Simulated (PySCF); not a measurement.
PySCF input (TPSSh/def2-TZVPD):

```python
from pyscf import gto, scf, dft

mol = gto.M(
    atom='''
    In    0.00000000    0.00000000    0.00000000
    Cl    0.00000000    0.00000000    2.22420773
    Cl   -0.00000000   -0.00000000   -2.22420773
    ''',
    basis='def2-tzvpd',
    ecp='def2-tzvp',
    charge=1,
    spin=0,
    verbose=4,
)

mf = dft.RKS(mol, xc='tpssh').density_fit(auxbasis='def2-universal-jkfit')
mf.grids.level = 3
mf.conv_tol = 1e-9
mf.max_cycle = 100
mf.max_memory = 1500
mf.kernel()
if not mf.converged:
    mf = mf.newton()
    mf.kernel(mf.make_rdm1())
mf.analyze()
```

Output:

```
ECP def2-tzvp not found for  Cl
PySCF version 2.14.0

[INPUT] verbose = 4
[INPUT] num. atoms = 3
[INPUT] num. electrons = 54
[INPUT] charge = 1
[INPUT] spin (= nelec alpha-beta = 2S) = 0
[INPUT] symmetry False subgroup None
[INPUT] Mole.unit = angstrom
[INPUT] Symbol           X                Y                Z      unit          X                Y                Z       unit  Magmom
[INPUT]  1 In     0.000000000000   0.000000000000   0.000000000000 AA    0.000000000000   0.000000000000   0.000000000000 Bohr   0.0
[INPUT]  2 Cl     0.000000000000   0.000000000000   2.224207730000 AA    0.000000000000   0.000000000000   4.203143453841 Bohr   0.0
[INPUT]  3 Cl     0.000000000000   0.000000000000  -2.224207730000 AA    0.000000000000   0.000000000000  -4.203143453841 Bohr   0.0

nuclear repulsion = 204.251891335177
number of shells = 50
number of NR pGTOs = 241
number of NR cGTOs = 148
basis = def2-tzvpd
ecp = def2-tzvp

******** <class 'pyscf.df.df_jk.DFRKS'> ********
method = DFRKS
initial guess = minao
damping factor = 0
level_shift factor = 0
DIIS = <class 'pyscf.scf.diis.CDIIS'>
diis_start_cycle = 1
diis_space = 8
diis_damp = 0
SCF conv_tol = 1e-09
SCF conv_tol_grad = None
SCF max_cycles = 100
direct_scf = False
XC library pyscf.dft.libxc version 7.1.2
    S. Lehtola, C. Steigemann, M. J. T. Oliveira, and M. A. L. Marques,  SoftwareX 7, 1–5 (2018)
XC functionals = tpssh
    V. N. Staroverov, G. E. Scuseria, J. Tao, and J. P. Perdew,  J. Chem. Phys. 119, 12129 (2003)
radial grids:
    Treutler-Ahlrichs [JCP 102, 346 (1995); DOI:10.1063/1.469408] (M4) radial grids

becke partition: Becke, JCP 88, 2547 (1988); DOI:10.1063/1.454033
pruning grids: <function nwchem_prune>
grids dens level: 3
symmetrized grids: False
atomic radii adjust function: <function treutler_atomic_radii_adjust>
small_rho_cutoff = 0
Set gradient conv threshold to 3.16228e-05
Initial guess from minao.
tot grids = 59640
******** <class 'pyscf.df.df.DF'> ********
auxbasis = def2-universal-jkfit
init E= -1078.12881544875
  HOMO = -0.625402859397987  LUMO = -0.54105340864815  gap/eV = 2.29527
cycle= 1 E= -1109.41059532258  delta_E= -31.3  |g|= 2.15  |ddm|= 45.7
  HOMO = -0.34295057444246  LUMO = -0.197853201372347  gap/eV = 3.94830
cycle= 2 E= -1107.88697067435  delta_E= 1.52  |g|= 3.81  |ddm|= 8.23
  HOMO = -0.525562745383123  LUMO = -0.343423721824098  gap/eV = 4.95626
cycle= 3 E= -1110.30748987457  delta_E= -2.42  |g|= 0.168  |ddm|= 3.31
[...]
cycle= 10 E= -1110.31419744967  delta_E= -7.05e-12  |g|= 4.47e-07  |ddm|= 1.35e-05
  HOMO = -0.529726049202851  LUMO = -0.356088167198768  gap/eV = 4.72493
Extra cycle  E= -1110.31419744967  delta_E= 6.82e-13  |g|= 3.99e-07  |ddm|= 1.05e-06
converged SCF energy = -1110.31419744967
**** SCF Summaries ****
Total Energy =                       -1110.314197449667745
Nuclear Repulsion Energy =             204.251891335176708
One-electron Energy =                -2000.288964217004832
Two-electron Energy =                  685.722875432160436
Two-electron Coulomb Energy =          758.715509817161092
DFT Exchange-Correlation Energy =      -72.992634385000599
HOMO-LUMO gap [eV] =                     4.724927434908311
**** MO energy ****
MO #1   energy= -101.609421529565  occ= 2
MO #2   energy= -101.609413863403  occ= 2
MO #3   energy= -9.60932574665677  occ= 2
MO #4   energy= -9.60931327979025  occ= 2
MO #5   energy= -7.35695153067195  occ= 2
MO #6   energy= -7.35694902429453  occ= 2
MO #7   energy= -7.3483278521537   occ= 2
MO #8   energy= -7.34832785215363  occ= 2
MO #9   energy= -7.34832584607633  occ= 2
MO #10  energy= -7.3483258460763   occ= 2
MO #11  energy= -4.90684095647529  occ= 2
MO #12  energy= -3.32388882320446  occ= 2
MO #13  energy= -3.32388882320435  occ= 2
MO #14  energy= -3.31576856845109  occ= 2
MO #15  energy= -1.08393877564409  occ= 2
MO #16  energy= -1.03127494041145  occ= 2
MO #17  energy= -1.03127476132804  occ= 2
MO #18  energy= -1.02798758394765  occ= 2
MO #19  energy= -1.02798758394756  occ= 2
MO #20  energy= -1.01507930376832  occ= 2
MO #21  energy= -0.966885036529023 occ= 2
MO #22  energy= -0.648836635558659 occ= 2
MO #23  energy= -0.593483452603378 occ= 2
MO #24  energy= -0.545223319374427 occ= 2
MO #25  energy= -0.545223319374411 occ= 2
MO #26  energy= -0.529726049202967 occ= 2
MO #27  energy= -0.529726049202851 occ= 2
MO #28  energy= -0.356088167198768 occ= 0
MO #29  energy= -0.278109248326669 occ= 0
MO #30  energy= -0.278109248326597 occ= 0
MO #31  energy= -0.137452838990628 occ= 0
MO #32  energy= -0.129758930326438 occ= 0
MO #33  energy= -0.100900529866858 occ= 0
MO #34  energy= -0.100900454661191 occ= 0
MO #35  energy= -0.0857100437327836 occ= 0
MO #36  energy= -0.0857100437327274 occ= 0
MO #37  energy= -0.0711177319546685 occ= 0
MO #38  energy= -0.0622397398130726 occ= 0
MO #39  energy= -0.0622397398129685 occ= 0
MO #40  energy= -0.050279879397063 occ= 0
MO #41  energy= -0.0326733019027626 occ= 0
MO #42  energy= -0.0294693786477228 occ= 0
MO #43  energy= -0.0294693786475862 occ= 0
MO #44  energy= -0.01064767450032  occ= 0
MO #45  energy= -0.0106470275000534 occ= 0
MO #46  energy= -0.00828990333763192 occ= 0
MO #47  energy= -0.00828990333749179 occ= 0
MO #48  energy= -0.0072584830097891 occ= 0
MO #49  energy= 0.0299913750238126 occ= 0
MO #50  energy= 0.0299918190706325 occ= 0
MO #51  energy= 0.0626641439773453 occ= 0
MO #52  energy= 0.064457487552904  occ= 0
MO #53  energy= 0.0644574875530501 occ= 0
MO #54  energy= 0.0738116086741707 occ= 0
MO #55  energy= 0.0776876858270229 occ= 0
MO #56  energy= 0.0893335184351571 occ= 0
MO #57  energy= 0.0893339833020156 occ= 0
MO #58  energy= 0.0950414272507819 occ= 0
MO #59  energy= 0.0950414272508702 occ= 0
MO #60  energy= 0.107411925701334  occ= 0
MO #61  energy= 0.178561761887621  occ= 0
MO #62  energy= 0.186957552718338  occ= 0
MO #63  energy= 0.186957552718557  occ= 0
MO #64  energy= 0.28628711831447   occ= 0
MO #65  energy= 0.286287118314634  occ= 0
MO #66  energy= 0.319496028260998  occ= 0
MO #67  energy= 0.330831644618109  occ= 0
MO #68  energy= 0.331896169662347  occ= 0
MO #69  energy= 0.331896169662536  occ= 0
MO #70  energy= 0.366368763454594  occ= 0
MO #71  energy= 0.366372672089712  occ= 0
MO #72  energy= 0.401311933990728  occ= 0
MO #73  energy= 0.401311933990892  occ= 0
MO #74  energy= 0.409930914368093  occ= 0
MO #75  energy= 0.409935759570645  occ= 0
MO #76  energy= 0.418773663470735  occ= 0
MO #77  energy= 0.418773663470795  occ= 0
MO #78  energy= 0.436258491065211  occ= 0
MO #79  energy= 0.447215859009057  occ= 0
MO #80  energy= 0.447215859009112  occ= 0
MO #81  energy= 0.467496558067124  occ= 0
MO #82  energy= 0.496132947964771  occ= 0
MO #83  energy= 0.496132947964874  occ= 0
MO #84  energy= 0.496675313603077  occ= 0
MO #85  energy= 0.496675634706267  occ= 0
MO #86  energy= 0.562214717974234  occ= 0
MO #87  energy= 0.624215653276403  occ= 0
MO #88  energy= 0.759890383987915  occ= 0
MO #89  energy= 0.759890517511651  occ= 0
MO #90  energy= 0.778114749752513  occ= 0
MO #91  energy= 0.778114749752562  occ= 0
MO #92  energy= 0.817460595980771  occ= 0
MO #93  energy= 0.817460595980798  occ= 0
MO #94  energy= 0.911844795387495  occ= 0
MO #95  energy= 0.980838366346508  occ= 0
MO #96  energy= 1.0446226426014    occ= 0
MO #97  energy= 1.1853474705778    occ= 0
MO #98  energy= 1.68990334438471   occ= 0
MO #99  energy= 1.68995310858068   occ= 0
MO #100 energy= 1.70526527988664   occ= 0
MO #101 energy= 1.70531013466741   occ= 0
MO #102 energy= 1.76310175914855   occ= 0
MO #103 energy= 1.76310175914872   occ= 0
MO #104 energy= 1.7636326079944    occ= 0
MO #105 energy= 1.76935561878447   occ= 0
MO #106 energy= 1.76935561878461   occ= 0
MO #107 energy= 1.79010837283365   occ= 0
[...]
```

It need not be the lowest isomer of its formula.
